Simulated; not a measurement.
Relaxation path of TeH2 (start shape: bent 150). Calculation: frozen-core CCSD(T)/def2-TZVP with def2 ECPs, restricted as run.

```xyz
3

Te     0.0000     0.0000    -0.3053
H      1.7092     0.0000     0.1527
H     -1.7092     0.0000     0.1527
```
Charge 0, spin multiplicity 1.

Energy above the end point at the optimiser's evaluations (trial steps that it rejected included):

```
evaluation | kcal/mol
        1 | ############################## 46.05
        2 | ################ 25.11
        3 | ###### 9.55
        4 | # 1.74
        5 |  0.07
        6 |  0.01
        7 |  0.00
        8 |  0.00
```

Distances along the way (Å):

```tsv
evaluation	Te1–H2	Te1–H3
1	1.77	1.77
2	1.79	1.79
3	1.77	1.77
5	1.66	1.66
6	1.65	1.65
8	1.65	1.65
```

Outcome: the intended bonds are there, in a shape that is bent, 90°; minimum (C2v). Frozen orbitals beyond the core potentials: 4.
